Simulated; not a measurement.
Reactions of C2H6BN (`[BH3-][N+]#CC`).

Calculated with an electronic-structure code (gas phase, PBE0-D4/def2-TZVP geometries, no zero-point term in ΔE). CBS: MP2 limit from def2 TZ/QZ plus the TZ coupled-cluster correction, frozen cores. Small cases extrapolate CCSD(T) itself. Functionals use def2-TZVPP. No spin–orbit coupling; open shells (•) take unrestricted orbitals. Spin–orbit coupling would lower the free atoms: a little for B, C. One conformer a species, not always the lowest.

```
                               reaction  CCSD(T)/CBS(def2) (kcal/mol)
             `[BH3-][N+]#CC` → `CB1CN1`                             ?
             `[BH3-][N+]#CC` → `CN1BC1`                           3.7
`[BH3-][N+]#CC` → B• + 2 C• + 6 H• + N•                             ?
             `[BH3-][N+]#CC` → `B1CCN1`                             ?
            `[BH3-][N+]#CC` → `B/C=N/C`                          17.8
              `[BH3-][N+]#CC` → `BCN=C`                          19.0
              `[BH3-][N+]#CC` → `BNC=C`                         -24.1
            `[BH3-][N+]#CC` → `BC(C)=N`                          10.3
         BH₃ + `CC#N` → `[BH3-][N+]#CC`                         -21.4
```

Fill in the missing values. (Estimate.)

The program gave: `[BH3-][N+]#CC` → `CB1CN1`: -11.2 kcal/mol; `[BH3-][N+]#CC` → B• + 2 C• + 6 H• + N•: +915.3 kcal/mol; `[BH3-][N+]#CC` → `B1CCN1`: -22.5 kcal/mol.

Largest T1 diagnostic: 0.015, for `BC(C)=N`.

Extrapolated directly: `[BH3-][N+]#CC` → B• + 2 C• + 6 H• + N•; BH₃ + `CC#N` → `[BH3-][N+]#CC`.

Wall times of runs on species here (4 to 10 atoms): PBE0-D4/def2-TZVPP single point (10 runs), 0.45 to 3.4 s each; PBE0-D4/def2-TZVP vibrational analysis (10 runs), 3.5 s to 3.8 min each. They ran on 2 to 4 threads of various AMD EPYC, Arm Neoverse and Intel Xeon processors (where recorded). Some hosts were shared, and the program was a development build.
